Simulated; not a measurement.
Input file:

```yaml
crystal:
  lattice:
    - [7.398, 0.0, 0.0]
    - [-3.699, 6.406856, 0.0]
    - [0.0, 0.0, 11.0]
  atoms:
    - { symbol: C, position: [0.0, 0.0, 0.09090909] }
    - { symbol: C, position: [0.22222222, 0.11111111, 0.09090909] }
    - { symbol: C, position: [0.0, 0.33333333, 0.09090909] }
    - { symbol: C, position: [0.22222222, 0.44444444, 0.09090909] }
    - { symbol: C, position: [0.0, 0.66666666, 0.09090909] }
    - { symbol: C, position: [0.22222222, 0.77777777, 0.09090909] }
    - { symbol: C, position: [0.33333333, 0.0, 0.09090909] }
    - { symbol: C, position: [0.55555556, 0.11111111, 0.09090909] }
    - { symbol: C, position: [0.33333333, 0.33333333, 0.09090909] }
    - { symbol: C, position: [0.55555555, 0.44444444, 0.09090909] }
    - { symbol: C, position: [0.33333333, 0.66666666, 0.09090909] }
    - { symbol: C, position: [0.55555555, 0.77777777, 0.09090909] }
    - { symbol: C, position: [0.66666667, 0.0, 0.09090909] }
    - { symbol: C, position: [0.88888889, 0.11111111, 0.09090909] }
    - { symbol: C, position: [0.66666667, 0.33333333, 0.09090909] }
    - { symbol: C, position: [0.88888889, 0.44444444, 0.09090909] }
    - { symbol: C, position: [0.66666666, 0.66666666, 0.09090909] }
    - { symbol: C, position: [0.88888889, 0.77777777, 0.09090909] }
    - { symbol: Si, position: [0.66666666, 0.66666666, 0.26454545] }
    - { symbol: H, position: [0.4074074, 0.81481481, 0.14181818] }
    - { symbol: H, position: [0.60349397, 0.48123079, 0.36509091] }
basis:
  ecutwfc: 420.0
kpoints:
  mp_grid: { grid: [2, 2, 1] }
hamiltonian:
  xc: pbe
  pseudopotentials: { kind: paw, paw: { folder: soft_1 } }
scf:
  occupations: { method: gaussian, width: 0.05 }
  lower_state_search: "off"
relax:
  f_tol: 0.03
  max_steps: 60
  adjacent_minimum: "off"
```

Command:

```bash
$ dft run input.yaml --threads 1 --pin off --max-ram 3072MiB --backend cpu --events-out ev --progress --plain --runs-dir out
```

Hardware: 1 thread of Arm Neoverse V2 (shared host).

Question: Roughly how long does this run take, and how much memory?

Answer: 2.5 min, with a peak of 0.6 GiB, for 24 ionic steps.
